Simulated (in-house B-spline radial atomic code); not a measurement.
Successive ionisation energies of seaborgium; each step leads to the configuration of the next row (after the last: [Xe] 4f14 5d1). NIST's values go from ground level to ground level; the uncertainty of those that are theory runs from under 0.1 % in few-electron ions to several per cent in heavy many-electron ones. Computed with a B-spline radial code for spherical atoms: non-relativistic Hartree-Fock, average of the configuration, point nuclei.

This level leaves out relativity, spin-orbit splitting included, which matters for heavy ions.

```tsv
ion	configuration	ionisation energy (eV)	tabulated value (eV)	computed minus tabulated (eV)	highest orbital	largest mean radius (bohr)
Sg31+	[Xe] 4f14 5d7	1009.9	998	11.9	5d	0.5951
Sg32+	[Xe] 4f14 5d6	1048.0	1036	12.0	5d	0.59124
Sg33+	[Xe] 4f14 5d5	?	?	?	?	?
Sg34+	[Xe] 4f14 5d4	1125.5	1143	-17.5	5d	0.58371
Sg35+	[Xe] 4f14 5d3	?	?	?	?	?
Sg36+	[Xe] 4f14 5d2	1204.5	1223	-18.5	5d	0.57642
```

(1) Fill in the row of Sg33+.

(2) Fill in the row of Sg35+.

Answers

(1) ionisation energy (eV): 1086.6; tabulated value (eV): 1073; computed minus tabulated (eV): 13.6; highest orbital: 5d; largest mean radius (bohr): 0.58744.

(2) ionisation energy (eV): 1164.8; tabulated value (eV): 1181; computed minus tabulated (eV): -16.2; highest orbital: 5d; largest mean radius (bohr): 0.58004.

Timing: 7 timed runs behind this took 0.07 to 0.25 s of wall time each (median 0.11 s), on one thread (processor not recorded).
